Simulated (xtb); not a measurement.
xtb input (GFN1-xTB):

```bash
xtb mol.xyz --gfn 1 --sp --chrg 1 --uhf 0
```
mol.xyz:
```
3

F     -0.00000000    -0.00000000    -1.22923556
B      0.00000000     0.00000000     0.00000000
F      0.00000000     0.00000000     1.22923556
```

Output:

```
           -------------------------------------------------
          |                Calculation Setup                |
           -------------------------------------------------

           -------------------------------------------------
          |                 G F N 1 - x T B                 |
           -------------------------------------------------

        Reference                      10.1021/acs.jctc.7b00118
      * Hamiltonian:
        H0-scaling (s, p, d)           1.850000    2.250000    2.000000
        zeta-weighting                 0.000000
      * Dispersion:
        s8                             2.400000
        a1                             0.630000
        a2                             5.000000
        s9                             0.000000
      * Repulsion:
        kExp                           1.500000
        rExp                           1.000000
      * Coulomb:
        alpha                          2.000000
        third order                    atomic
        anisotropic                    false
      * Halogen bond correction:
        rad-scale                      1.300000
        damping                        0.440000

          ...................................................
          :                      SETUP                      :
          :.................................................:
          :  # basis functions                  12          :
          :  # atomic orbitals                  12          :
          :  # shells                            6          :
          :  # electrons                        16          :
          :  # halogen bonds                     0          :
          :  max. iterations                   250          :
          :  Hamiltonian                  GFN1-xTB          :
          :  restarted?                      false          :
          :  GBSA solvation                  false          :
          :  PC potential                    false          :
          :  electronic temp.          300.0000000     K    :
          :  accuracy                    1.0000000          :
          :  -> integral cutoff          0.2500000E+02      :
          :  -> integral neglect         0.1000000E-07      :
          :  -> SCF convergence          0.1000000E-05 Eh   :
          :  -> wf. convergence          0.2000000E-04 e    :
          :  Broyden damping             0.4000000          :
          :  net charge                          1          :
          :  unpaired electrons                  0          :
          ...................................................

 iter      E             dE          RMSdq      gap      omega  full diag
   1    -11.0904595 -0.110905E+02  0.789E+00   12.08       0.0  T
   2    -11.1988779 -0.108418E+00  0.489E+00    8.53       1.0  T
   3    -11.2273645 -0.284866E-01  0.267E+00    9.90       1.0  T
   4    -11.2306692 -0.330471E-02  0.513E-01    9.29       1.0  T
   5    -11.2320025 -0.133336E-02  0.393E-02    9.51       1.5  T
   6    -11.2320080 -0.546487E-05  0.186E-02    9.50       3.1  T
   7    -11.2320095 -0.147016E-05  0.204E-04    9.50     283.3  T
   8    -11.2320095 -0.197668E-09  0.125E-06    9.50   46032.2  T
   9    -11.2320095 -0.213163E-13  0.134E-09    9.50  100000.0  T

   *** convergence criteria satisfied after 9 iterations ***

         #    Occupation            Energy/Eh            Energy/eV
      -------------------------------------------------------------
         1        2.0000           -1.2933326             -35.1934
         2        2.0000           -1.2706217             -34.5754
         3        2.0000           -1.0276327             -27.9633
         4        2.0000           -0.9968546             -27.1258
         5        2.0000           -0.9968546             -27.1258
         6        2.0000           -0.9771861             -26.5906
         7        2.0000           -0.9568770             -26.0379
         8        2.0000           -0.9568770             -26.0379 (HOMO)
         9                         -0.6079184             -16.5423 (LUMO)
        10                         -0.6079184             -16.5423
        11                         -0.4612247             -12.5506
        12                          0.4471617              12.1679
      -------------------------------------------------------------
                  HL-Gap            0.3489586 Eh            9.4956 eV
             Fermi-level           -0.7823977 Eh          -21.2901 eV

 SCC (total)                   0 d,  0 h,  0 min,  0.004 sec
 SCC setup                      ...        0 min,  0.000 sec (  6.052%)
 Dispersion                     ...        0 min,  0.000 sec (  2.115%)
 classical contributions        ...        0 min,  0.000 sec (  0.967%)
 integral evaluation            ...        0 min,  0.001 sec ( 16.419%)
 iterations                     ...        0 min,  0.002 sec ( 46.830%)
 molecular gradient             ...        0 min,  0.001 sec ( 19.960%)
 printout                       ...        0 min,  0.000 sec (  6.993%)

         :::::::::::::::::::::::::::::::::::::::::::::::::::::
         ::                     SUMMARY                     ::
         :::::::::::::::::::::::::::::::::::::::::::::::::::::
         :: total energy             -11.156571154236 Eh    ::
         :: gradient norm              0.004633794334 Eh/a0 ::
         :: HOMO-LUMO gap              9.495645631243 eV    ::
         ::.................................................::
         :: SCC energy               -11.232009471445 Eh    ::
         :: -> electrostatic           0.211607743715 Eh    ::
         :: repulsion energy           0.075707428589 Eh    ::
         :: dispersion energy         -0.000269111380 Eh    ::
         :: halogen bond corr.         0.000000000000 Eh    ::
         :: add. restraining           0.000000000000 Eh    ::
         :: total charge               1.000000000000 e     ::
         :::::::::::::::::::::::::::::::::::::::::::::::::::::

           -------------------------------------------------
          |                Property Printout                |
           -------------------------------------------------

    * Orbital Energies and Occupations

         #    Occupation            Energy/Eh            Energy/eV
      -------------------------------------------------------------
         1        2.0000           -1.2933326             -35.1934
         2        2.0000           -1.2706217             -34.5754
         3        2.0000           -1.0276327             -27.9633
         4        2.0000           -0.9968546             -27.1258
         5        2.0000           -0.9968546             -27.1258
         6        2.0000           -0.9771861             -26.5906
         7        2.0000           -0.9568770             -26.0379
         8        2.0000           -0.9568770             -26.0379 (HOMO)
         9                         -0.6079184             -16.5423 (LUMO)
        10                         -0.6079184             -16.5423
        11                         -0.4612247             -12.5506
        12                          0.4471617              12.1679
      -------------------------------------------------------------
                  HL-Gap            0.3489586 Eh            9.4956 eV
             Fermi-level           -0.7823977 Eh          -21.2901 eV

  Mulliken/CM5 charges         n(s)   n(p)   n(d)
     1F     0.01061  0.07816   1.769  5.220  0.000
     2B     0.97877  0.84368   0.712  1.309  0.000
     3F     0.01061  0.07816   1.769  5.220  0.000

Wiberg/Mayer (AO) data.
largest (>0.10) Wiberg bond orders for each atom

 ---------------------------------------------------------------------------
     #   Z sym  total        # sym  WBO       # sym  WBO       # sym  WBO
Note: The following floating-point exceptions are signalling: IEEE_DENORMAL
normal termination of xtb
 ---------------------------------------------------------------------------
     1   9 F    1.587 --     2 B    1.476     3 F    0.111
     2   5 B    2.952 --     1 F    1.476     3 F    1.476
     3   9 F    1.587 --     2 B    1.476     1 F    0.111
 ---------------------------------------------------------------------------

Topologies differ in total number of bonds
Writing topology from bond orders to xtbtopo.mol

 dipole moment from electron density (au)
     X       Y       Z
  -0.0000   0.0000  -0.0000  total (Debye):    0.000

           -------------------------------------------------
          | TOTAL ENERGY              -11.156571154236 Eh   |
          | GRADIENT NORM               0.004633794334 Eh/α |
          | HOMO-LUMO GAP               9.495645631243 eV   |
           -------------------------------------------------

------------------------------------------------------------------------
------------------------------------------------------------------------
 total:
 SCF:
```
